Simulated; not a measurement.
Input:

Input:
```yaml
crystal:
  periodic: [false, false, false]
  atoms:
    - {symbol: F, position_ang: [-0.22002645, -1.07656163, 0.55314274]}
    - {symbol: O, position_ang: [0.12486585, 1.04975779, -0.56703464]}
    - {symbol: H, position_ang: [1.05379305, 1.18859440, -0.36058135]}
    - {symbol: H, position_ang: [-0.07248177, 0.10239789, -0.08142613]}
basis:
  gaussian:
    orbitals: def2-TZVPD
hamiltonian:
  xc: {name: SVWN5}
total_charge: -1
magnetization: {spin_polarized: true, initial_magnetization: 2}
```

**Question.** Predict the final energy.

**Answer.** -175.02377 Eh (SVWN5/def2-TZVPD). The basis has 98 functions.

This state (charge -1, triplet) is run at the relaxed geometry of the species with charge -1 and multiplicity 1, and is a spin state other than that species' own.
